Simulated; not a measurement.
Cost and result up the ladder for closo-1,2-C2B3 (C2H5B3) (10 atoms). Total charge 0; singlet. Geometry: r2SCAN-D4/def2-SVP.

| atom | x (Å) | y (Å) | z (Å) |
| --- | --- | --- | --- |
| B1 | 0.759 | -0.615 | -0.456 |
| B2 | 0.549 | -0.045 | 1.124 |
| B3 | -0.882 | -0.513 | 0.349 |
| C4 | 0.066 | 0.890 | 0.021 |
| C5 | -0.512 | 0.009 | -1.044 |
| H6 | 0.085 | 1.980 | -0.079 |
| H7 | 1.722 | -1.130 | -0.943 |
| H8 | -0.962 | 0.274 | -1.995 |
| H9 | 1.077 | 0.055 | 2.188 |
| H10 | -1.902 | -0.904 | 0.836 |

The program on 2 threads of Arm Neoverse V1 on a shared host. Times are rough, and most runs start from the orbitals of an earlier one. ωB97X-V/def2-TZVP serves as the yardstick here, not as an exact answer. Differences are given only for rows in sets of like size (and for xTB, whose basis is part of the method), since another set adds its own error. Binding counts from free atoms at the same level (B doublet, C triplet, H doublet; other spins of the atoms weren't run), without zero-point energy or a counterpoise term.

Correlated methods freeze 5 core orbitals. Another isomer (singlet) lies 1.50 eV lower at PBE0-D4/def2-TZVP; other spin states weren't run for this one.

Correlated methods converge slowly with the basis.

```json
{"level": "r2SCAN-D4/def2-TZVP", "functions": "185", "binding energy per atom (eV)": "4.33", "difference from ωB97X-V/def2-TZVP (eV)": "0.06"}
{"level": "PBE0-D4/def2-SVP", "functions": "95", "binding energy per atom (eV)": "4.42", "difference from ωB97X-V/def2-TZVP (eV)": "–"}
{"level": "ωB97X-V/def2-TZVP", "functions": "185", "binding energy per atom (eV)": "4.27", "difference from ωB97X-V/def2-TZVP (eV)": "0.00"}
{"level": "BLYP-D4/def2-TZVP", "functions": "185", "binding energy per atom (eV)": "4.22", "difference from ωB97X-V/def2-TZVP (eV)": "-0.05"}
{"level": "CAM-B3LYP-D4/def2-TZVP", "functions": "185", "binding energy per atom (eV)": "4.26", "difference from ωB97X-V/def2-TZVP (eV)": "-0.01"}
{"level": "HF/STO-3G", "functions": "30", "binding energy per atom (eV)": "4.28", "difference from ωB97X-V/def2-TZVP (eV)": "–"}
{"level": "CCSD(T)/def2-TZVP", "functions": "185", "binding energy per atom (eV)": "4.09", "difference from ωB97X-V/def2-TZVP (eV)": "-0.18"}
{"level": "PBE-D4/def2-TZVP (with forces)", "functions": "185", "binding energy per atom (eV)": "4.41", "difference from ωB97X-V/def2-TZVP (eV)": "0.14"}
{"level": "PBE0-D4/def2-TZVP", "functions": "185", "binding energy per atom (eV)": "4.35", "difference from ωB97X-V/def2-TZVP (eV)": "0.08"}
{"level": "PBE-D4/def2-SVP", "functions": "95", "binding energy per atom (eV)": "4.47", "difference from ωB97X-V/def2-TZVP (eV)": "–"}
```

Estimate how long each takes.

HF/STO-3G 0.15 s; PBE-D4/def2-SVP 1.2 s; PBE0-D4/def2-SVP 1.4 s; BLYP-D4/def2-TZVP 2.6 s; PBE-D4/def2-TZVP (with forces) 2.9 s; PBE0-D4/def2-TZVP 3.2 s; CAM-B3LYP-D4/def2-TZVP 3.9 s; r2SCAN-D4/def2-TZVP 4.4 s; ωB97X-V/def2-TZVP 9 s; CCSD(T)/def2-TZVP 49 s. On shared hardware such times vary by a factor of up to 3.
